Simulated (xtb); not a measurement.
xtb input (GFN1-xTB):

```bash
xtb mol.xyz --gfn 1 --sp --chrg 1 --uhf 0
```
mol.xyz:
```
19

C      3.24006760     0.13599827    -0.06355691
C      1.90269707    -0.42678872     0.40558890
C      0.71582980     0.29185486    -0.23822641
C     -0.62961883    -0.28104514     0.24745518
C     -1.74751904     0.45324202    -0.41922968
O     -3.10284405    -0.12618422     0.13506379
H      3.35483581     0.03543161    -1.14460053
H      4.06838204    -0.39176903     0.40865056
H      3.33398185     1.19427245     0.18759025
H      1.82551154    -0.34236717     1.49330429
H      1.84643344    -1.49376747     0.17097681
H      0.78196172     0.20421545    -1.32653039
H      0.76254538     1.35862925    -0.00173037
H     -0.70564547    -0.17524553     1.33148346
H     -0.67306013    -1.34651574    -0.00105063
H     -1.80715886     0.31422619    -1.49586046
H     -1.83354116     1.49839514    -0.13699471
H     -3.11678443    -1.10139733     0.14677807
H     -3.90344902     0.21579799    -0.30471309
```

Output:

```
           -------------------------------------------------
          |                Calculation Setup                |
           -------------------------------------------------

           -------------------------------------------------
          |                 G F N 1 - x T B                 |
           -------------------------------------------------

        Reference                      10.1021/acs.jctc.7b00118
      * Hamiltonian:
        H0-scaling (s, p, d)           1.850000    2.250000    2.000000
        zeta-weighting                 0.000000
      * Dispersion:
        s8                             2.400000
        a1                             0.630000
        a2                             5.000000
        s9                             0.000000
      * Repulsion:
        kExp                           1.500000
        rExp                           1.000000
      * Coulomb:
        alpha                          2.000000
        third order                    atomic
        anisotropic                    false
      * Halogen bond correction:
        rad-scale                      1.300000
        damping                        0.440000

          ...................................................
          :                      SETUP                      :
          :.................................................:
          :  # basis functions                  50          :
          :  # atomic orbitals                  50          :
          :  # shells                           38          :
          :  # electrons                        38          :
          :  # halogen bonds                     0          :
          :  max. iterations                   250          :
          :  Hamiltonian                  GFN1-xTB          :
          :  restarted?                      false          :
          :  GBSA solvation                  false          :
          :  PC potential                    false          :
          :  electronic temp.          300.0000000     K    :
          :  accuracy                    1.0000000          :
          :  -> integral cutoff          0.2500000E+02      :
          :  -> integral neglect         0.1000000E-07      :
          :  -> SCF convergence          0.1000000E-05 Eh   :
          :  -> wf. convergence          0.2000000E-04 e    :
          :  Broyden damping             0.4000000          :
          :  net charge                          1          :
          :  unpaired electrons                  0          :
          ...................................................

 iter      E             dE          RMSdq      gap      omega  full diag
   1    -22.0091983 -0.220092E+02  0.724E+00    8.35       0.0  T
   2    -22.0486478 -0.394495E-01  0.437E+00    6.43       1.0  T
   3    -22.0513887 -0.274082E-02  0.431E-01    4.01       1.0  T
   4    -22.0528334 -0.144475E-02  0.774E-02    4.33       1.0  T
   5    -22.0528658 -0.323461E-04  0.331E-02    4.42       1.0  T
   6    -22.0528798 -0.140473E-04  0.113E-02    4.45       2.0  T
   7    -22.0528814 -0.156210E-05  0.492E-04    4.48      46.6  T
   8    -22.0528814 -0.225885E-08  0.124E-04    4.48     185.7  T
   9    -22.0528814 -0.597637E-10  0.220E-05    4.48    1043.6  T

   *** convergence criteria satisfied after 9 iterations ***

         #    Occupation            Energy/Eh            Energy/eV
      -------------------------------------------------------------
         1        2.0000           -1.0877552             -29.5993
       ...           ...                  ...                  ...
        13        2.0000           -0.6774188             -18.4335
        14        2.0000           -0.6673658             -18.1599
        15        2.0000           -0.6444944             -17.5376
        16        2.0000           -0.6308310             -17.1658
        17        2.0000           -0.6106656             -16.6171
        18        2.0000           -0.5987194             -16.2920
        19        2.0000           -0.5923031             -16.1174 (HOMO)
        20                         -0.4277462             -11.6396 (LUMO)
        21                         -0.3536877              -9.6243
        22                         -0.3267148              -8.8904
        23                         -0.2965095              -8.0684
        24                         -0.2833185              -7.7095
       ...                                ...                  ...
        50                          0.3597857               9.7903
      -------------------------------------------------------------
                  HL-Gap            0.1645569 Eh            4.4778 eV
             Fermi-level           -0.5100246 Eh          -13.8785 eV

 SCC (total)                   0 d,  0 h,  0 min,  0.015 sec
 SCC setup                      ...        0 min,  0.000 sec (  0.784%)
 Dispersion                     ...        0 min,  0.000 sec (  0.444%)
 classical contributions        ...        0 min,  0.000 sec (  0.207%)
 integral evaluation            ...        0 min,  0.004 sec ( 25.317%)
 iterations                     ...        0 min,  0.003 sec ( 22.183%)
 molecular gradient             ...        0 min,  0.008 sec ( 50.065%)
 printout                       ...        0 min,  0.000 sec (  0.910%)

         :::::::::::::::::::::::::::::::::::::::::::::::::::::
         ::                     SUMMARY                     ::
         :::::::::::::::::::::::::::::::::::::::::::::::::::::
         :: total energy             -21.791919816469 Eh    ::
         :: gradient norm              0.031900550087 Eh/a0 ::
         :: HOMO-LUMO gap              4.477822154233 eV    ::
         ::.................................................::
         :: SCC energy               -22.052881365809 Eh    ::
         :: -> electrostatic           0.132135909695 Eh    ::
         :: repulsion energy           0.267121259487 Eh    ::
         :: dispersion energy         -0.006159710147 Eh    ::
         :: halogen bond corr.         0.000000000000 Eh    ::
         :: add. restraining           0.000000000000 Eh    ::
         :: total charge               1.000000000000 e     ::
         :::::::::::::::::::::::::::::::::::::::::::::::::::::

           -------------------------------------------------
          |                Property Printout                |
           -------------------------------------------------

    * Orbital Energies and Occupations

         #    Occupation            Energy/Eh            Energy/eV
      -------------------------------------------------------------
         1        2.0000           -1.0877552             -29.5993
       ...           ...                  ...                  ...
         7        2.0000           -0.7850100             -21.3612
         8        2.0000           -0.7571408             -20.6028
         9        2.0000           -0.7537628             -20.5109
        10        2.0000           -0.7311221             -19.8948
        11        2.0000           -0.7085571             -19.2808
        12        2.0000           -0.7041758             -19.1616
        13        2.0000           -0.6774188             -18.4335
        14        2.0000           -0.6673658             -18.1599
        15        2.0000           -0.6444944             -17.5376
        16        2.0000           -0.6308310             -17.1658
        17        2.0000           -0.6106656             -16.6171
        18        2.0000           -0.5987194             -16.2920
        19        2.0000           -0.5923031             -16.1174 (HOMO)
        20                         -0.4277462             -11.6396 (LUMO)
        21                         -0.3536877              -9.6243
        22                         -0.3267148              -8.8904
        23                         -0.2965095              -8.0684
        24                         -0.2833185              -7.7095
        25                         -0.2721392              -7.4053
        26                         -0.2413896              -6.5685
        27                         -0.2374565              -6.4615
        28                         -0.2249218              -6.1204
        29                         -0.2164505              -5.8899
        30                         -0.2054806              -5.5914
       ...                                ...                  ...
        50                          0.3597857               9.7903
      -------------------------------------------------------------
                  HL-Gap            0.1645569 Eh            4.4778 eV
             Fermi-level           -0.5100246 Eh          -13.8785 eV

  Mulliken/CM5 charges         n(s)   n(p)   n(d)
     1C    -0.08329 -0.23462   1.008  3.075  0.000
     2C    -0.03599 -0.14887   1.029  3.007  0.000
     3C    -0.04182 -0.15289   1.036  3.006  0.000
     4C    -0.06383 -0.17289   1.036  3.028  0.000
     5C     0.18755  0.09019   1.072  2.740  0.000
     6O    -0.44134 -0.80390   1.694  4.747  0.000
     7H     0.04073  0.09229   0.959  0.000  0.000
     8H     0.05565  0.10692   0.944  0.000  0.000
     9H     0.04151  0.09307   0.958  0.000  0.000
    10H     0.03751  0.09252   0.962  0.000  0.000
    11H     0.03566  0.09063   0.964  0.000  0.000
    12H     0.04086  0.09661   0.959  0.000  0.000
    13H     0.04348  0.09929   0.957  0.000  0.000
    14H     0.06800  0.12563   0.932  0.000  0.000
    15H     0.05267  0.10974   0.947  0.000  0.000
    16H     0.07681  0.13804   0.923  0.000  0.000
    17H     0.09469  0.15730   0.905  0.000  0.000
    18H     0.44187  0.60733   0.558  0.000  0.000
    19H     0.44930  0.61364   0.551  0.000  0.000

Wiberg/Mayer (AO) data.
largest (>0.10) Wiberg bond orders for each atom

 ---------------------------------------------------------------------------
     #   Z sym  total        # sym  WBO       # sym  WBO       # sym  WBO
 ---------------------------------------------------------------------------
     1   6 C    3.992 --     2 C    1.015     7 H    0.986     9 H    0.986
                             8 H    0.982
     2   6 C    3.990 --     1 C    1.015     3 C    0.999    11 H    0.979
                            10 H    0.979
     3   6 C    3.979 --     2 C    0.999    12 H    0.978    13 H    0.978
                             4 C    0.971
     4   6 C    3.973 --     5 C    1.026    14 H    0.972    15 H    0.972
                             3 C    0.971
     5   6 C    3.709 --     4 C    1.026    16 H    0.978    17 H    0.974
                             6 O    0.693
     6   8 O    2.294 --    18 H    0.788    19 H    0.786     5 C    0.693
     7   1 H    1.000 --     1 C    0.986
     8   1 H    0.999 --     1 C    0.982
     9   1 H    1.000 --     1 C    0.986
    10   1 H    1.002 --     2 C    0.979
    11   1 H    1.003 --     2 C    0.979
    12   1 H    1.002 --     3 C    0.978
    13   1 H    1.002 --     3 C    0.978
    14   1 H    1.000 --     4 C    0.972
    15   1 H    1.002 --     4 C    0.972
    16   1 H    1.001 --     5 C    0.978
    17   1 H    1.000 --     5 C    0.974
    18   1 H    0.815 --     6 O    0.788
    19   1 H    0.803 --     6 O    0.786
 ---------------------------------------------------------------------------

Topologies differ in total number of bonds
Writing topology from bond orders to xtbtopo.mol

 dipole moment from electron density (au)
     X       Y       Z
  -4.6723  -0.3993  -0.6608  total (Debye):   12.037

           -------------------------------------------------
          | TOTAL ENERGY              -21.791919816469 Eh   |
          | GRADIENT NORM               0.031900550087 Eh/α |
          | HOMO-LUMO GAP               4.477822154233 eV   |
           -------------------------------------------------

------------------------------------------------------------------------
Note: The following floating-point exceptions are signalling: IEEE_DENORMAL
normal termination of xtb
------------------------------------------------------------------------
 total:
 SCF:
```

It need not be the lowest isomer of its formula.
